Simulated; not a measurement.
A set of 12 reactions (substitution), with CCSD(T)/CBS values in kJ/mol:

```json
{"reaction": "`FCCO[SiH3]` + CH₃OH → `COCCF` + `O[SiH3]`", "ΔE": "-13.2"}
{"reaction": "`O[SiH2]C(O)Br` + HCl → `OC(Cl)Br` + `O[SiH3]`", "ΔE": "61.7"}
{"reaction": "`C#CCOC` + `NCS` → `C#CSCN` + `COC`", "ΔE": "-11.2"}
{"reaction": "`FC(F)(F)C[O][Ge]([Cl])([Cl])[Cl]` + HBr → `FC(F)(F)Br` + `C[O][Ge]([Cl])([Cl])[Cl]`", "ΔE": "57.2"}
{"reaction": "`C/C(Cl)=C\\[SiH3]` + NH₃ → `C/C(N)=C\\[SiH3]` + HCl", "ΔE": "-12.9"}
{"reaction": "`[SiH3]CCCl` + H–F → `FCCCl` + SiH₄", "ΔE": "81.0"}
{"reaction": "`CBCC[SiH3]` + `NC[TeH]` → `CNC[TeH]` + `BCC[SiH3]`", "ΔE": "77.0"}
{"reaction": "`CC([SiH3])CF` + `BO` → `BOC(C)[SiH3]` + `CF`", "ΔE": "60.4"}
{"reaction": "`COCCN` + `[BH2][AlH][OH]` → `[BH2][AlH][O]C` + `NCCO`", "ΔE": "18.2"}
{"reaction": "`NC(O)[SiH2]F` + H₂S → `OC(S)[SiH2]F` + NH₃", "ΔE": "-23.1"}
{"reaction": "`CC1=[N+](C)[B-](C)(C)N1C` + HCl → `C/N=C(/C)Cl` + `CNB(C)C`", "ΔE": "-3.9"}
{"reaction": "`CCSCF` + NH₃ → `CCSCN` + H–F", "ΔE": "-14.5"}
```

Gas-phase electronic energies from the program, PBE0-D4/def2-TZVP geometries. CCSD(T)/CBS is the MP2 limit (def2-TZVPP, def2-QZVPP) plus CCSD(T) − MP2 in def2-TZVPP, frozen cores. This one scheme is used for every species. Double bonds are as drawn, so ΔE can hold a change between cis and trans. DFT in def2-TZVPP. B3LYP here is the variant with VWN-RPA as its local correlation; programs differ in this. def2 core potentials past Kr. For Br, Ge, Te outer-core shells are correlated without core-valence functions, which leaves a few kJ/mol of doubt a bond. Scalar relativity is left out up to krypton. Each species was taken in one conformer, which may not be the lowest.

Question: Give the mean, mean absolute and largest difference (level minus CCSD(T)/CBS, kJ/mol) for: PBE-D4, PBE0-D4, B3LYP-D4, ωB97M-V, PBE0, HF/def2-TZVPP, MP2/def2-TZVPP, SCS-MP2/def2-TZVPP, CCSD(T)/def2-TZVPP, MP2/def2-QZVPP, SCS-MP2/def2-QZVPP, HF/CBS(def2), MP2/CBS(def2), CCSD/CBS(def2). (An estimate is asked.)

Answer: the program gave:
```tsv
level	mean	mean absolute	largest
PBE-D4	-3.4	6.1	-16.6
PBE0-D4	-1.2	4.5	9.7
B3LYP-D4	-3.5	6.4	-14.5
ωB97M-V	-0.6	3.4	-10.9
PBE0	-2.8	5.4	-10.8
HF/def2-TZVPP	-4.3	13.6	-34.7
MP2/def2-TZVPP	0.3	4.1	13.9
SCS-MP2/def2-TZVPP	-1.4	2.6	-6.7
CCSD(T)/def2-TZVPP	0.2	2.3	-6.5
MP2/def2-QZVPP	0.2	4.5	10.9
SCS-MP2/def2-QZVPP	-1.5	1.8	-6.5
HF/CBS(def2)	-4.4	13.8	-33.8
MP2/CBS(def2)	0.2	4.9	12.5
CCSD/CBS(def2)	0.2	2.0	4.4
```

The largest T1 diagnostic in the set is 0.014, for `BO` (customary mark 0.02).

CCSD(T)/CBS is a level of theory with its own doubt, and the functionals carry their triple-zeta basis error, so these figures describe this set and don't rank the functionals.

Wall times of runs on species here (2 to 24 atoms): PBE-D4/def2-TZVPP single point (42 runs), 0.2 to 7.5 s each on 2 to 4 threads, plus one NVIDIA H100 GPU for 2 of the runs; B97M-V/def2-TZVPP single point (36 runs), 0.45 to 18 s each on 2 to 4 threads, plus one NVIDIA H100 GPU for 2 of the runs; PBE0-D4/def2-TZVP relaxation (42 runs), 0.6 s to 1.9 min each on 2 to 4 threads, plus one NVIDIA H100 GPU for 2 of the runs; PBE0-D4/def2-TZVP vibrational analysis (35 runs), 1.2 s to 5.1 min each on 2 to 4 threads, plus one NVIDIA H100 GPU for one of the runs. They ran on various AMD EPYC, Arm Neoverse and Intel Xeon processors (where recorded). Some hosts and some GPUs were shared with other jobs. The program was a development build.
